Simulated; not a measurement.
Q: The americium ion Am4+ is in [Rn] 5f5. Calculated with a radial shooting solver on a logarithmic mesh with Libxc functionals: scalar-relativistic Kohn-Sham, r2SCAN, spin-polarised, spherical densities, finite nucleus; meta-GGA in the generalised Kohn-Sham scheme; Fermi nuclear charge, rms radius of each element as measured or else 0.836 A^(1/3) + 0.57 fm. Open shells are filled with parallel spins first. One electron is removed from 5d, 5f, 6p, 6s in turn, with full relaxation. Which removal costs least, and what does each cost?

A: 5f 54.176 eV; 6p 67.397 eV; 6s 97.988 eV; 5d 164.67 eV. The 5f electron leaves first.

Time and hardware: 5 timed runs behind this needed 0.42 to 0.47 s of wall time each (median 0.44 s), on one thread (processor not recorded).
